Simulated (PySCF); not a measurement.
**Dipole moment and polarisability of `CCS[SiH2]COC`**

C4H12OSSi.
Geometry (GFN2-xTB, Å), atoms numbered from 1 in this order:
```xyz
19
C4H12OSSi angstrom
C      3.512    0.483   -0.549
C      2.886   -0.842   -0.163
S      1.447   -0.634    0.952
Si    -0.086   -0.111   -0.449
C     -1.704   -0.032    0.531
O     -2.699    0.245   -0.432
C     -3.987    0.355    0.117
H      4.401    0.308   -1.153
H      2.813    1.085   -1.123
H      3.798    1.036    0.341
H      2.549   -1.396   -1.037
H      3.590   -1.453    0.399
H     -0.132   -1.158   -1.468
H      0.201    1.187   -1.058
H     -1.685    0.755    1.298
H     -1.925   -0.975    1.049
H     -4.038    1.178    0.841
H     -4.281   -0.574    0.622
H     -4.668    0.553   -0.708
```

Level: PBE0/def2-SVPD (PySCF), static field, nuclei fixed, core orbitals frozen in the response. The polarisability tensor in these axes (au):

```
x   134.25  -3.93  -2.32
y    -3.93  87.22  -2.50
z    -2.32  -2.50  92.47
```

Problem. Diagonalise the tensor; give its mean and Δα, where Δα² is half the sum of the squared differences of the eigenvalues.

Solution. Principal values 85.80, 93.46 and 134.68 au; mean 104.65 au = 15.51 Å³ = 17.25 × 10⁻⁴⁰ C²·m²/J; Δα = 45.53 au (44 % of the mean).

Problem. What is the dipole moment, and where does it point?

Solution. (-0.15, 0.06, -0.16) D, 0.23 D in size, pointing from the negative to the positive side. Measured along this direction, the outermost atoms are H12 at the negative end and H19 at the positive end.

Problem. How large is μ²/3kT at 500 K beside α?

Solution. In Gaussian units μ²/3kT = 0.25 Å³ against 15.51 Å³, a ratio of 0.02; the Debye molar polarisation (4π/3)N_A(α + μ²/3kT) is 39.7 cm³/mol, leaving out the vibrational part.

Problem. Form Σ f/ω² (atomic units) for the 8 lowest TDDFT singlets, given as eV and f, and set it beside the mean polarisability, which is this sum over all singlets: 5.46, 0.0036; 5.99, 0.0156; 6.41, 0.0053; 6.64, 0.0080; 6.74, 0.0049; 6.87, 0.0120; 7.05, 0.0223; 7.13, 0.0113.

Solution. They add up to 1.41 au, 1.3 % of the 104.65 au; the largest single term is 0.33 au, from the state at 7.05 eV. Terms in order: 0.09, 0.32, 0.10, 0.14, 0.08, 0.19, 0.33, 0.16 au. Higher excitations give the rest. The strengths listed sum to 0.083.

Problem. Along which axes do the principal values lie, and how far do the nuclei extend along each?

Solution. Largest value along (1.00, -0.08, -0.05), where the nuclei span 9.07 Å; middle along (0.02, -0.38, 0.92), 2.74 Å; least along (0.09, 0.92, 0.38), 3.07 Å. The strongest response lies along the longest span, while the other two are in reverse order.

The structure is a single GFN2-xTB conformer in the gas phase; no vibrational or solvent corrections.

These values come from a run that also computed excited states. The run took 51 s wall on Arm Neoverse V1, one thread, shared host, and the process peaked at 1.1 GiB of memory.
